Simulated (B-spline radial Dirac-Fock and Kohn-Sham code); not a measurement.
# X-ray emission lines of Rf²⁷⁺

System: Rf²⁷⁺, configuration 1s2 2s2 2p6 3s2 3p6 3d10 4s2 4p6 4d10 4f14 5s2 5p6 5d9 (predicted ground configuration).

Model: relaxed Dirac-Fock hole states (ΔSCF) with Breit and QED corrections and a finite nucleus. Program: a radial B-spline solver. A line energy is the difference of two single-hole energies; the list is a selection of electric-dipole transitions between resolved j subshells. The model has no electron correlation.

```csv
line,energy (keV),wavelength (Å)
Kβ2',155.243,0.079865
Kβ2'',154.764,0.080112
Kβ1,150.770,0.082234
Kβ3,149.068,0.083173
Kα1,133.927,0.092576
Kα2,126.826,0.097759
Lγ4,30.730,0.40346
Lγ3,29.421,0.42141
Lγ2,28.943,0.42838
Lγ1,28.752,0.43121
Lγ5,27.721,0.44725
Lβ3,24.948,0.49697
```

Values without a named source are computed, but for edge energies of neutral atoms, which are taken from tables.
